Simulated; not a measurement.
Consider the substitution at a C–Si bond: `COC[SiH2]C` + NH₃ → `COCN` + `C[SiH3]`.

Gas-phase electronic energies from the program, PBE0-D4/def2-TZVP geometries. CCSD(T)/CBS is the MP2 limit (def2-TZVPP, def2-QZVPP) plus CCSD(T) − MP2 in def2-TZVPP, frozen cores. This one scheme is used for every species. DFT in def2-TZVPP. B3LYP here is the variant with VWN-RPA as its local correlation; programs differ in this. One conformer a species, not always the lowest.

```json
{"level": "PBE-D4", "ΔE (kJ/mol)": "23.0", "difference from CCSD(T)/CBS": "-2.1"}
{"level": "r2SCAN-D4", "ΔE (kJ/mol)": "22.3", "difference from CCSD(T)/CBS": "-2.8"}
{"level": "PBE0-D4", "ΔE (kJ/mol)": "21.9", "difference from CCSD(T)/CBS": "-3.2"}
{"level": "B3LYP-D4", "ΔE (kJ/mol)": "22.2", "difference from CCSD(T)/CBS": "-2.9"}
{"level": "ωB97M-V", "ΔE (kJ/mol)": "22.6", "difference from CCSD(T)/CBS": "-2.5"}
{"level": "B2PLYP", "ΔE (kJ/mol)": "17.7", "difference from CCSD(T)/CBS": "-7.4"}
{"level": "PBE0", "ΔE (kJ/mol)": "17.5", "difference from CCSD(T)/CBS": "-7.6"}
{"level": "B3LYP", "ΔE (kJ/mol)": "14.8", "difference from CCSD(T)/CBS": "-10.3"}
{"level": "MP2/def2-TZVPP", "ΔE (kJ/mol)": "23.5", "difference from CCSD(T)/CBS": "-1.6"}
{"level": "SCS-MP2/def2-TZVPP", "ΔE (kJ/mol)": "19.4", "difference from CCSD(T)/CBS": "-5.7"}
{"level": "CCSD/def2-TZVPP", "ΔE (kJ/mol)": "19.4", "difference from CCSD(T)/CBS": "-5.7"}
{"level": "CCSD(T)/def2-TZVPP", "ΔE (kJ/mol)": "20.8", "difference from CCSD(T)/CBS": "-4.3"}
{"level": "HF/def2-QZVPP", "ΔE (kJ/mol)": "6.6", "difference from CCSD(T)/CBS": "-18.5"}
{"level": "SCS-MP2/def2-QZVPP", "ΔE (kJ/mol)": "22.0", "difference from CCSD(T)/CBS": "-3.1"}
{"level": "MP2/CBS(def2)", "ΔE (kJ/mol)": "27.8", "difference from CCSD(T)/CBS": "2.7"}
{"level": "CCSD/CBS(def2)", "ΔE (kJ/mol)": "23.7", "difference from CCSD(T)/CBS": "-1.4"}
{"level": "CCSD(T)/CBS", "ΔE (kJ/mol)": "25.1", "difference from CCSD(T)/CBS": "0"}
```

Largest T1 diagnostic among the species: 0.011.

In def2-TZVPP, CCSD(T) changes the Hartree–Fock value by +14.7 kJ/mol (the triples alone add +1.4 kJ/mol) and MP2 changes it by +17.3 kJ/mol. The D4 term adds +7.3 kJ/mol with B3LYP and +4.5 kJ/mol with PBE0; it sums over pairs of atoms, weighted by their polarisabilities, and B3LYP, whose exchange is more repulsive, gets the larger term.

CCSD(T)/CBS has its own doubt, a few kJ/mol and more with outer-core shells, so smaller differences from it don't rank the levels.

Wall-clock times of runs on species here (4 to 15 atoms): PBE0-D4/def2-TZVPP single point (4 runs), 0.46 to 6 s each on 2 to 4 threads; B3LYP-D4/def2-TZVPP single point (4 runs), 0.83 to 9.5 s each on 2 to 4 threads; r2SCAN-D4/def2-TZVPP single point (4 runs), 1.4 to 8 s each on 2 to 4 threads; CCSD(T)/def2-TZVPP single point (4 runs), 1.6 s to 9.5 min each on 2 to 4 threads, plus one NVIDIA H100 GPU for one of the runs; PBE0-D4/def2-TZVP vibrational analysis (3 runs), 7.5 s to 5 min each on 2 to 4 threads; MP2/def2-QZVPP single point, 44 s on 4 threads. They ran on various AMD EPYC, Arm Neoverse and Intel Xeon processors. The hosts and some GPUs were shared, and the program was a development build.
